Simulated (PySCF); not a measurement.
Lowest singlet excitation (eV) of eight silicon and germanium compounds: TDDFT-PBE beside TDDFT-LC-ωPBE, computed with PySCF for isolated molecules in the bases named; differences from unrounded values. The eight are the first of their class met in an unordered collection, after screening for sound electronic states; none was chosen by its value. Each molecule has one DFT geometry for both levels.

```csv
molecule,basis,TDDFT-LC-ωPBE
"C3H7NOSi, SMILES C[C@@H](C#N)[SiH2]O",def2-SVPD,7.40
"C₂H₅ClF₂Si, SMILES CC(F)(F)[SiH2]Cl",def2-SVPD,7.65
"C3H7NSi, SMILES [SiH3]N1C=CC1",def2-SVPD,5.89
"chloro(silyloxy)silane (ClH₅OSi₂), SMILES [SiH3]O[SiH2]Cl",def2-SVPD,7.82
"germylmethylsilane (CH8GeSi), SMILES [SiH3][CH2][GeH3]",def2-SVPD,8.40
"C₄H₅NSi, SMILES C#C[C@@H]([SiH3])C#N",def2-SVPD,6.43
"CH6ClFOSi2, SMILES C[SiH2][Si@](O)(F)Cl",def2-SVPD,7.68
"C3H6FNSi, SMILES F/C=C1/CN[SiH2]1",def2-SVPD,6.06
```

### Question
Estimate the TDDFT-PBE values and say how TDDFT-PBE differs from TDDFT-LC-ωPBE over the set. (An estimate is asked for; the answer gives what the named calculation found.)

### Answer

```tsv
molecule	TDDFT-PBE	difference
C3H7NOSi, SMILES C[C@@H](C#N)[SiH2]O	6.36	-1.05
C₂H₅ClF₂Si, SMILES CC(F)(F)[SiH2]Cl	6.17	-1.47
C3H7NSi, SMILES [SiH3]N1C=CC1	4.50	-1.40
chloro(silyloxy)silane (ClH₅OSi₂), SMILES [SiH3]O[SiH2]Cl	6.36	-1.47
germylmethylsilane (CH8GeSi), SMILES [SiH3][CH2][GeH3]	6.94	-1.46
C₄H₅NSi, SMILES C#C[C@@H]([SiH3])C#N	5.89	-0.54
CH6ClFOSi2, SMILES C[SiH2][Si@](O)(F)Cl	6.53	-1.16
C3H6FNSi, SMILES F/C=C1/CN[SiH2]1	4.37	-1.70
```
TDDFT-PBE lies below TDDFT-LC-ωPBE in 8 and above it in 0 of the eight; the mean signed difference is -1.28 and the largest -1.70 eV.
